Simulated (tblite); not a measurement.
Isomers of C5H14OSi2. Computed with GFN2-xTB (tblite): harmonic, unscaled wavenumbers at the GFN2-xTB geometry, gas phase. Against measured fundamentals such values can be off by several per cent, at times by over 20. Modes of hydrogen on silicon can be 10 to 20 % off. One conformer each.

Electronic energies: GFN2-xTB at the same geometries; isomer energies are rough at this level and their order can be wrong.

| SMILES | electronic energy, lowest = 0 (kcal/mol) |
| --- | --- |
| CC(C)OC1[SiH2]C[SiH2]1 | 66.7 |
| CCO[Si@H](C)/C=C\[SiH3] | 40.5 |
| C=CC[Si](C)(C)O[SiH3] | 0.0 |
| CCO[Si@@H](C)/C=C/[SiH3] | 40.2 |
| C[SiH2]C[C@H]([SiH3])C(C)=O | 48.4 |
| CCC[Si]1(O[SiH3])CC1 | 13.1 |

**Question.** How do GFN2-xTB zero-point energies change the relative energies?

**Answer.** 
| SMILES | ZPE (kcal/mol) | of it from modes above 1550 cm⁻¹ | electronic (kcal/mol) | with ZPE, lowest = 0 (kcal/mol) | lowest mode (cm⁻¹) | rings |
| --- | --- | --- | --- | --- | --- | --- |
| C=CC[Si](C)(C)O[SiH3] | 107.7 | 60.0 | 0.0 | 0.0 | 25 | 0 |
| CCC[Si]1(O[SiH3])CC1 | 110.1 | 57.3 | 13.1 | 15.5 | 22 | 1 |
| CCO[Si@@H](C)/C=C/[SiH3] | 106.5 | 58.0 | 40.2 | 39.0 | 27 | 0 |
| CCO[Si@H](C)/C=C\[SiH3] | 106.8 | 57.9 | 40.5 | 39.6 | 44 | 0 |
| C[SiH2]C[C@H]([SiH3])C(C)=O | 105.4 | 57.4 | 48.4 | 46.1 | 29 | 0 |
| CC(C)OC1[SiH2]C[SiH2]1 | 107.7 | 55.6 | 66.7 | 66.6 | 29 | 1 |

The zero-point energies span 4.7 kcal/mol, from `C[SiH2]C[C@H]([SiH3])C(C)=O` to `CCC[Si]1(O[SiH3])CC1`. The order is unchanged.

**Question.** What do entropy and thermal enthalpy add at 298.15 K and 1 bar (rigid rotor, harmonic oscillator, one conformer each)?

**Answer.** 
```tsv
SMILES	point group	symmetry number	S (cal/(mol K))	H − H(0) (kcal/mol)	ZPE + H − H(0) − TS (kcal/mol)
CCO[Si@@H](C)/C=C/[SiH3]	C1	1	120.4	9.24	79.8
CCO[Si@H](C)/C=C\[SiH3]	C1	1	115.5	8.96	81.3
C[SiH2]C[C@H]([SiH3])C(C)=O	C1	1	114.9	8.85	80.0
CC(C)OC1[SiH2]C[SiH2]1	C1	1	107.4	8.07	83.7
```

Not tabulated: `C=CC[Si](C)(C)O[SiH3]` (lowest mode only 25 cm⁻¹); `CCC[Si]1(O[SiH3])CC1` (lowest mode only 22 cm⁻¹).

Cost: 6 timed runs behind this (GFN2-xTB harmonic vibrations; inputs of 22 atoms) needed 1.8 to 1.9 s of wall time each (median 1.8 s), on one thread of Arm Neoverse N1. The hosts were shared with other jobs.
